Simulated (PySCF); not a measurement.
Ga(Cl)(OH)2(SH2) (ClGaH4O2S), SMILES S.[Ga]([Cl])([OH])[OH] (of its parts, which are bonded in the computed structure), neutral, multiplicity 1. Atoms are numbered in the order given.

```xyz
9

Ga     0.3890    -0.2308     0.0000
Cl    -1.0133    -1.8950     0.0000
O      1.2164     0.2126     1.5352
H      1.0785    -0.4337     2.2392
O      1.2164     0.2126    -1.5352
H      1.0785    -0.4337    -2.2392
S     -1.0066     2.0006     0.0000
H     -0.1738     2.4133    -0.9860
H     -0.1738     2.4133     0.9860
```
Charge 0, spin multiplicity 1.

Geometry optimised at B3LYP-D3(BJ)/def2-SVP. The structure was generated by enumeration; whether it is a known compound was not checked. The values are those of a single conformer.

All values below come from PBE/def2-TZVP in PySCF.

Symmetry labels are those of the subgroup Cs that the program uses (full group Cs).

Computed valence orbital energies around the gap with their symmetry:
```tsv
orbital	symmetry	energy (eV)
HOMO−7	A'	-9.80
HOMO−6	A'	-8.56
HOMO−5	A"	-8.22
HOMO−4	A'	-7.74
HOMO−3	A'	-7.30
HOMO−2	A"	-7.16
HOMO−1	A'	-6.89
HOMO	A"	-6.85
LUMO	A"	-1.46
LUMO+1	A'	-1.41
LUMO+2	A'	-0.84
LUMO+3	A'	0.11
```
